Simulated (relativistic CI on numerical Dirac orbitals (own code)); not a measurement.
## Energy levels of Hs XIX

These numbers are calculated, not measured: Dirac-Coulomb-Breit CI, orbitals from a KLI potential per configuration, model QED, unscaled Slater integrals (own radial code, finite nucleus).

CI space (outside the closed core [Xe] 4f14 5d10 6p6): 5f⁴6s², 5f⁶, 5f⁵6s, 5f³6s²5g, 5f²6s²6d², 5f³6s²6d, 5f³6s²7s, 5f³6s²6f, 5f²6s²7s², 5f⁴7s². Levels of other configurations are missing.

The lowest level is 5f⁴6s² ⁵I4, with 53 % of that term; Hund's rules for 5f⁴6s² give ⁵I with J = 4, in agreement.

```
No.  Configuration  Term   J  E (cm⁻¹)   %  Next component (%)  Landé g
  1         5f⁴6s²    ⁵I   4       0.0  53               34 ³H    0.728
  2         5f⁴6s²    ³F   2   21817.7  34               18 ³D    0.873
  3         5f⁴6s²    ⁵I   5   33920.7  77               19 ³H    0.931
  4         5f⁴6s²    ⁵I   4   48265.2  28               23 ³G    0.975
  5         5f⁴6s²    ⁵I   6   50432.2  49               33 ³K    0.994
  6         5f⁴6s²    ⁵F   1   50713.5  65               30 ³D    0.217
  7         5f⁴6s²    ³K   7   56271.0  37               31 ³L    1.010
  8         5f⁴6s²    ³G   3   57125.1  40               33 ⁵F    0.998
  9         5f⁴6s²    ⁵G   2   58356.8  44               15 ⁵F    0.735
 10         5f⁴6s²    ³M   8   59983.3  27               25 ³K    1.022
 11         5f⁴6s²    ⁵G   3   60710.1  44               25 ³F    1.038
 12         5f⁴6s²    ³P   0   62222.0  54               38 ⁵D         
 13         5f⁴6s²    ³P   2   64380.5  30               29 ⁵S    1.408
 14         5f⁴6s²    ³G   5   72475.2  27               19 ³I    1.093
 15         5f⁴6s²    ³K   6   82114.4  44               43 ⁵I    0.973
 16         5f⁴6s²    ⁵F   4   82301.5  35               19 ³F    1.181
 17         5f⁴6s²    ⁵I   7   89712.3  53               39 ³L    1.045
 18         5f⁴6s²    ⁵D   1   92002.8  69               30 ³P    1.496
 19         5f⁴6s²    ³M   8   95205.2  39               37 ⁵I    1.073
 20         5f⁴6s²    ⁵G   4   95372.4  28               19 ³F    1.120
 21         5f⁴6s²    ³H   4   98037.6  32               22 ⁵G    1.011
 22         5f⁴6s²    ⁵F   2   99544.2  40               23 ¹D    1.140
 23         5f⁴6s²    ⁵G   5  100500.4  36               21 ³G    1.152
 24         5f⁴6s²    ³G   3  101065.9  41               26 ⁵G    0.957
 25         5f⁴6s²    ³H   6  101896.7  35               24 ⁵G    1.114
 26         5f⁴6s²    ³F   2  102362.8  27               21 ¹D    1.183
 27         5f⁴6s²    ⁵F   5  102373.0  32               29 ³I    1.106
 28         5f⁴6s²    ⁵D   3  104843.3  32               26 ³F    1.218
 29         5f⁴6s²    ³P   1  105292.8  62               22 ⁵F    1.020
 30         5f⁴6s²    ³M   9  110023.8  70               30 ³L    1.038
 31         5f⁴6s²    ³L   8  110591.3  64               32 ¹L    1.012
 32         5f⁴6s²    ⁵D   2  111645.2  35               22 ¹D    1.215
 33         5f⁴6s²    ³F   4  111812.7  48               14 ¹G    1.184
 34         5f⁴6s²    ³P   0  112603.2  90                9 ⁵D         
 35         5f⁴6s²    ³H   5  113193.9  49               18 ⁵G    1.064
 36         5f⁴6s²    ³F   2  115232.2  39               22 ⁵G    0.827
 37         5f⁴6s²    ³I   6  115723.9  58               28 ³H    1.046
 38         5f⁴6s²    ³I   7  120800.8  47               31 ¹K    1.059
 39         5f⁴6s²    ³F   3  122557.0  36               33 ³D    1.120
 40         5f⁴6s²    ³H   6  124169.9  41               30 ¹I    1.060
 41         5f⁴6s²    ³H   4  127003.9  33               25 ³G    0.996
 42         5f⁴6s²    ³M  10  127646.8  59               41 ¹N    1.056
 43         5f⁴6s²    ³H   4  129883.8  40               22 ³F    1.085
 44         5f⁴6s²    ³K   6  130919.3  39               39 ⁵G    1.085
 45         5f⁴6s²    ³K   7  133001.8  58               25 ⁵I    1.037
 46         5f⁴6s²    ³H   5  135153.8  52               19 ³G    1.083
 47         5f⁴6s²    ³G   4  136329.2  53               15 ³H    1.058
 48         5f⁴6s²    ³F   3  136359.2  36               35 ³G    1.019
 49         5f⁴6s²    ³I   5  136637.9  40               23 ¹H    1.011
 50         5f⁴6s²    ⁵I   8  138079.8  39               26 ³M    1.082
 51         5f⁴6s²    ³F   2  140299.3  40               24 ¹D    1.019
 52         5f⁴6s²    ⁵D   3  141438.2  29               27 ³G    1.107
 53         5f⁴6s²    ⁵D   0  144827.3  50               28 ³P         
 54         5f⁴6s²    ¹L   8  145931.2  54               44 ³K    1.056
 55         5f⁴6s²    ³K   7  148645.6  63               33 ³I    1.056
 56         5f⁴6s²    ³F   3  152294.6  50               28 ³D    1.133
 57         5f⁴6s²    ³D   1  152830.2  53               34 ³P    0.779
 58         5f⁴6s²    ³G   4  152945.2  52               17 ³H    1.031
 59         5f⁴6s²    ³P   2  153327.9  38               31 ³F    1.238
 60         5f⁴6s²    ³H   6  153572.9  45               22 ³I    1.089
 61         5f⁴6s²    ³H   5  154089.2  46               37 ³G    1.080
 62         5f⁴6s²    ³L   9  154274.7  70               30 ³M    1.079
 63         5f⁴6s²    ¹G   4  156806.9  25               24 ³F    1.048
 64         5f⁴6s²    ³I   5  157543.1  31               18 ³G    1.071
 65         5f⁴6s²    ³F   3  158971.4  45               30 ³D    1.144
 66         5f⁴6s²    ³H   6  160342.7  37               34 ³I    1.067
 67         5f⁴6s²    ³P   2  162730.2  29               27 ³F    1.101
 68         5f⁴6s²    ³P   1  164753.5  56               26 ³D    1.238
 69         5f⁴6s²    ¹K   7  166922.2  46               45 ³I    1.057
 70         5f⁴6s²    ³F   4  168868.4  28               21 ³H    1.123
```

Energies count from the lowest computed level.

The mean weight of the leading LS term, summed over parents, in these 70 levels is 45 %, and that of the leading jj configuration (from the same eigenvectors) 80 %, so jj coupling describes them better and the LS labels are nominal.

At this charge energies of transitions that change n are usually good to better than 1 %, and those within a shell (Δn = 0) to a few per cent. Terms inside the open d or f shell come out 10 to 20 % too wide with unscaled integrals.

LS names give the leading component of a level, which can be under half, so a name can repeat, a term be missing and a line seem to break the LS rules.

Timing: the calculation behind this took 2.4 s on one thread (processor not recorded).
